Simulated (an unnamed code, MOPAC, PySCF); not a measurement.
The same groups moved round the core (propene hydroxy+silyl). Isolated molecules, 0 K electronic values unless said otherwise. One relaxed conformer stands for each flexible species; it need not be the lowest. Strings in code marks are SMILES.

Quantity: electronic energy of isomers of C3H8OSi relative to `C/C(O)=C/[SiH3]` (C–C–O–H torsion 180°), in kcal/mol. Semi-empirical values (MOPAC) are differences of heats of formation.

Level 1: frozen-core CCSD(T)/cc-pVTZ // PBE0-D3(BJ)/def2-TZVP (unnamed code)
Level 2: PBE-D3(BJ)/def2-TZVP // PBE0-D3(BJ)/def2-TZVP (PySCF)
Level 3: ωB97X-D3(BJ)/def2-TZVP // PBE0-D3(BJ)/def2-TZVP (PySCF)
Level 4: PM7 // PBE0-D3(BJ)/def2-TZVP (MOPAC)

| species | level 2 | level 3 | level 4 |
|---|---|---|---|
| `O/C=C/C[SiH3]` (H–O–C–C torsion -1°, C–C–C–Si torsion -111°) | 5.76 | 6.44 | 8.26 |
| `C/C=C(\O)[SiH3]` (Si–C–O–H torsion 180°) | 5.04 | 5.72 | 3.45 |
| `OC/C=C\[SiH3]` (H–O–C–C torsion 73°, O–C–C–C torsion 8°) | 11.9 | 10.7 | 15.1 |
| `C/C([SiH3])=C\O` (C–C–O–H torsion 180°) | 2.90 | 3.17 | 6.20 |
| `OC/C=C/[SiH3]` (H–O–C–C torsion 58°, O–C–C–C torsion -126°) | 11.6 | 10.7 | 10.9 |
| `C/C(O)=C\[SiH3]` (C–C–O–H torsion 180°) | 0.48 | 0.70 | 2.99 |
| `C/C=C(/O)[SiH3]` (Si–C–O–H torsion 180°) | 6.87 | 7.38 | 5.26 |
| `O/C=C\C[SiH3]` (H–O–C–C torsion 4°, C–C–C–Si torsion -89°) | 4.95 | 5.60 | 8.02 |
| `C/C([SiH3])=C/O` (C–C–O–H torsion 180°) | 4.71 | 4.84 | 5.11 |
| `C=C([SiH3])CO` (Si–C–C–O torsion -45°, C–C–O–H torsion -59°) | 12.1 | 10.5 | 10.8 |
| `C=C[C@@H](O)[SiH3]` (C–C–C–Si torsion 120°, Si–C–O–H torsion -66°) | 15.2 | 15.0 | 18.8 |
| `C=C(O)C[SiH3]` (C–C–O–H torsion 0°, O–C–C–Si torsion -69°) | 2.05 | 1.83 | 3.84 |

Problem. What does level 1 give for each, and how far do the other levels lie from it on average?

Solution. 
- `O/C=C/C[SiH3]` (H–O–C–C torsion -1°, C–C–C–Si torsion -111°): 6.41
- `C/C=C(\O)[SiH3]` (Si–C–O–H torsion 180°): 5.53
- `OC/C=C\[SiH3]` (H–O–C–C torsion 73°, O–C–C–C torsion 8°): 10.3
- `C/C([SiH3])=C\O` (C–C–O–H torsion 180°): 3.48
- `OC/C=C/[SiH3]` (H–O–C–C torsion 58°, O–C–C–C torsion -126°): 10.1
- `C/C(O)=C\[SiH3]` (C–C–O–H torsion 180°): 1.14
- `C/C=C(/O)[SiH3]` (Si–C–O–H torsion 180°): 7.61
- `O/C=C\C[SiH3]` (H–O–C–C torsion 4°, C–C–C–Si torsion -89°): 5.59
- `C/C([SiH3])=C/O` (C–C–O–H torsion 180°): 5.00
- `C=C([SiH3])CO` (Si–C–C–O torsion -45°, C–C–O–H torsion -59°): 10.1
- `C=C[C@@H](O)[SiH3]` (C–C–C–Si torsion 120°, Si–C–O–H torsion -66°): 14.4
- `C=C(O)C[SiH3]` (C–C–O–H torsion 0°, O–C–C–Si torsion -69°): 1.79
Mean absolute difference from level 1, which has limits of its own, over these rows (drawn at random from the members that have all these levels): level 2 0.85 kcal/mol, level 3 0.28 kcal/mol, level 4 2.18 kcal/mol.
